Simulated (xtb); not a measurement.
Here is a job for xtb.
```
$ xtb mol.xyz --gfn 1 --chrg -1 --etemp 3000 --json

# file mol.xyz
18

C      2.43514295     0.88469439     0.24960164
C      1.25202252    -0.05707658     0.05223862
N      1.59908052    -1.26757258    -0.30472766
N      0.09127460     0.52595407     0.28490719
C     -1.10958479    -0.23665400     0.14122902
C     -2.20885540     0.42007346     0.98949263
C     -1.58345379    -0.30932002    -1.32776609
H      2.45538335     1.25168778     1.27588481
H      3.36009280     0.35321257     0.03469764
H      2.34458646     1.74425018    -0.41447242
H      0.78004090    -1.87455714    -0.42006049
H     -1.00531338    -1.29150821     0.49975368
H     -2.35369294     1.44633356     0.65881731
H     -1.90553040     0.43844084     2.03408503
H     -3.15238990    -0.12281531     0.90124306
H     -2.50955621    -0.88225716    -1.42190283
H     -1.74677290     0.69874870    -1.70597817
H     -0.81096246    -0.78050967    -1.93209930
```

Estimate the partial charges in atom order that GFN1-xTB run with xtb returns for this input.

C1 -0.10, C2 0.32, N3 -0.68, N4 -0.61, C5 0.17, C6 -0.10, C7 -0.10, H8 -0.01, H9 -0.01, H10 -0.01, H11 0.14, H12 -0.02, H13 0.00, H14 0.01, H15 -0.02, H16 -0.02, H17 0.00, H18 0.02

Estimate the HOMO-LUMO gap that GFN1-xTB returns for this input.

4.25 eV

What total energy (a free energy at this electronic temperature) does GFN1-xTB give?

-23.0966 Eh
